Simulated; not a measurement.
All-electron atom: the nickel ion Ni+ in [Ar] 3d9 (the NIST ground configuration). All-electron calculation, non-relativistic Kohn-Sham, LDA (Slater exchange, Perdew-Wang correlation), spin-polarised, spherical densities, point nucleus; open shells are filled with parallel spins first. Program: a radial shooting solver on a logarithmic mesh with Libxc functionals.

Normalised radial functions P(r) = r R(r), r in bohr:

```
   r/bohr * 3s up, o 4s down (the largest magnitude, 1.28, reaches the edge; | marks zero, & curves that meet)
 0.003078                             |o*
 0.004008                             |o *
 0.005261                             |o *
 0.006905                             |o  *
 0.009063                             |o   *
   0.0119                             | o   *
  0.01549                             | o    *
  0.02033                             | o     *
  0.02669                             | o     *
  0.03503                             | o     *
  0.04598                             | o   *
  0.06036                             |o *
  0.07859                           * o
   0.1032                     *     o |
   0.1354                *         o  |
   0.1777               *         o   |
   0.2333                   *       o |
   0.3038                             &
   0.3987                             |   o        *
   0.5233                             |     o                 *
   0.6869                             |    o                     *
   0.9017                             |o                    *
    1.174                        o    |            *
    1.541                  o          |     *
    2.023               o             | *
    2.655                o            *
    3.485                   o         *
    4.538                       o     *
    5.957                           o *
    7.819                            o*
```

3s up: eigenvalue -111.12 eV, 2 radial nodes at r = 0.0719, 0.305 bohr, <r> = 0.755 bohr, 90 % of the charge inside 1.13 bohr. 4s down (empty): eigenvalue -11.387 eV, 3 radial nodes at r = 0.0716, 0.297, 0.940 bohr, <r> = 2.68 bohr, 90 % of the charge inside 4.04 bohr.

Timing: the run behind this took 0.17 s on one thread (processor not recorded).
